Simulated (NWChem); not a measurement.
|  | SMILES | formula | geometry optimised at |
|---|---|---|---|
| A | C(=O)([Si@@H](F)O)O | CH3FO3Si | B3LYP/6-31G* (spherical d) |
| B | [Si]1(OCO1)(F)O | CH3FO3Si | B3LYP/6-31G* (spherical d) |
| C | C(F)B(C)O | C2H6BFO | B3LYP/6-31G* (spherical d) |
| D | C(C)B(O)F | C2H6BFO | B3LYP/6-31G* (spherical d) |

**Question.** Rank by dipole moment, lowest first, as NWChem gives it at r2SCAN/def2-TZVP. Flexible species stand in one conformer each, which need not be the lowest.

**Answer.** B (0.76 D), C (1.46 D), A (1.85 D), D (2.81 D)
